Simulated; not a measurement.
Rh2+, 43 electrons, occupied as [Kr] 4d7.

Calculated with a radial shooting solver on a logarithmic mesh with Libxc functionals: scalar-relativistic Kohn-Sham, BLYP, spin-polarised, spherical densities, point nucleus; open shells are filled with parallel spins first (spin-orbit coupling, left out, can overturn this in heavy ions).

Energy parts (eV):
| part | energy |
|---|---|
| total | -130172.346 |
| kinetic | 134822.736 |
| electron-nucleus | -313299.434 |
| Hartree | 52073.791 |
| exchange-correlation | -3769.439 |

Orbitals (lengths in bohr, moments of r in powers of bohr; r(max) is where P^2 peaks):
orbital  occ.  eigenvalue (eV)   r(max)      <r>
1s down     1        -23064.02  0.02117  0.03263
1s up       1        -23064.02  0.02117  0.03263
2s up       1        -3361.931   0.1198   0.1419
2s down     1        -3361.448   0.1198   0.1419
2p up       3        -3015.419  0.09574   0.1237
2p down     3        -3015.053  0.09574   0.1237
3s up       1        -617.7767   0.3514   0.3908
3s down     1        -617.5268   0.3515   0.3908
3p up       3        -503.9291   0.3446   0.3906
3p down     3        -503.6455   0.3447   0.3906
3d up       5        -321.8515   0.2912   0.3705
3d down     5        -321.4125   0.2913   0.3704
4s up       1        -104.2305   0.8811   0.9777
4s down     1        -102.1284   0.8790   0.9757
4p up       3         -72.0344   0.9432    1.075
4p down     3         -69.8443   0.9407    1.074
4d up       5         -26.5215    1.129    1.440
4d down     2         -24.4513    1.129    1.466

The highest occupied level is 4d down at -24.451 eV. Summed over all electrons, <r^2> = 30.87 bohr^2, which gives a Langevin (diamagnetic) susceptibility term of -24.4 x 10^-6 cm^3/mol. For comparison, the ionisation energy in NIST's Atomic Spectra Database is 31.060 eV (semi-empirical). In exact Kohn-Sham theory the highest level is minus the ionisation energy, but local and semilocal functionals leave it too shallow, through self-interaction and a potential that decays too fast; potentials with the right tail come closer. Spin moment in Bohr magnetons: 3.

Timing: the calculation behind this took 0.23 s (wall time) on one thread (processor not recorded).
